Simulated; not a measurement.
The numbers below are computed, except where a source is named.
Og, 118 electrons, occupied as [Rn] 5f14 6d10 7s2 7p6 (a chosen configuration; the ground configuration is not known).

Level of theory: scalar-relativistic Kohn-Sham, SOGGA, spin-polarised, spherical densities, point nucleus (a radial shooting solver on a logarithmic mesh with Libxc functionals).

Energy parts (hartree):
part                        energy
total                  -54479.4661
kinetic                 79148.5376
electron-nucleus      -151727.8551
Hartree                 18848.1769
exchange-correlation     -748.3255

Orbitals (lengths in bohr, moments of r in powers of bohr; r(90%) holds 90 % of the orbital's charge):
1s: occ. 2; eigenvalue (hartree) -8304.904; <r^4> 4.154e-08; <r^2> 0.0001119; <r> 0.008644; r(90%) 0.0168
2s: occ. 2; eigenvalue (hartree) -1742.048; <r^4> 4.847e-06; <r^2> 0.001620; <r> 0.03655; r(90%) 0.0583
2p: occ. 6; eigenvalue (hartree) -1231.684; <r^4> 7.058e-06; <r^2> 0.001859; <r> 0.03877; r(90%) 0.0640
3s: occ. 2; eigenvalue (hartree) -472.7734; <r^4> 0.0001773; <r^2> 0.01076; <r> 0.09660; r(90%) 0.143
3p: occ. 6; eigenvalue (hartree) -338.1264; <r^4> 0.0003037; <r^2> 0.01391; <r> 0.1093; r(90%) 0.164
3d: occ. 10; eigenvalue (hartree) -269.5717; <r^4> 0.0002507; <r^2> 0.01203; <r> 0.1015; r(90%) 0.157
4s: occ. 2; eigenvalue (hartree) -139.2479; <r^4> 0.003304; <r^2> 0.04813; <r> 0.2063; r(90%) 0.295
4p: occ. 6; eigenvalue (hartree) -95.99479; <r^4> 0.006033; <r^2> 0.06470; <r> 0.2387; r(90%) 0.344
4d: occ. 10; eigenvalue (hartree) -69.99335; <r^4> 0.007383; <r^2> 0.07005; <r> 0.2470; r(90%) 0.363
4f: occ. 14; eigenvalue (hartree) -46.96208; <r^4> 0.006483; <r^2> 0.06245; <r> 0.2331; r(90%) 0.353
5s: occ. 2; eigenvalue (hartree) -38.60062; <r^4> 0.04581; <r^2> 0.1821; <r> 0.4035; r(90%) 0.567
5p: occ. 6; eigenvalue (hartree) -24.04607; <r^4> 0.09193; <r^2> 0.2565; <r> 0.4782; r(90%) 0.675
5d: occ. 10; eigenvalue (hartree) -14.36617; <r^4> 0.1519; <r^2> 0.3242; <r> 0.5355; r(90%) 0.768
6s: occ. 2; eigenvalue (hartree) -8.32133; <r^4> 0.6824; <r^2> 0.7034; <r> 0.7953; r(90%) 1.11
5f: occ. 14; eigenvalue (hartree) -5.67174; <r^4> 0.2946; <r^2> 0.4308; <r> 0.6115; r(90%) 0.909
6p: occ. 6; eigenvalue (hartree) -4.10345; <r^4> 1.758; <r^2> 1.116; <r> 1.001; r(90%) 1.41
6d: occ. 10; eigenvalue (hartree) -1.31810; <r^4> 5.625; <r^2> 1.915; <r> 1.301; r(90%) 1.89
7s: occ. 2; eigenvalue (hartree) -1.05022; <r^4> 17.87; <r^2> 3.505; <r> 1.771; r(90%) 2.52
7p: occ. 6; eigenvalue (hartree) -0.25878; <r^4> 110.6; <r^2> 8.275; <r> 2.695; r(90%) 3.98

The highest occupied level is 7p at -7.042 eV. The density falls to 0.001 e/bohr^3 at r = 4.77 bohr. Summed over all electrons, <r^2> = 97.40 bohr^2, which gives a Langevin (diamagnetic) susceptibility term of -77.1 x 10^-6 cm^3/mol.

The run behind this took 0.41 s on one thread (processor not recorded).
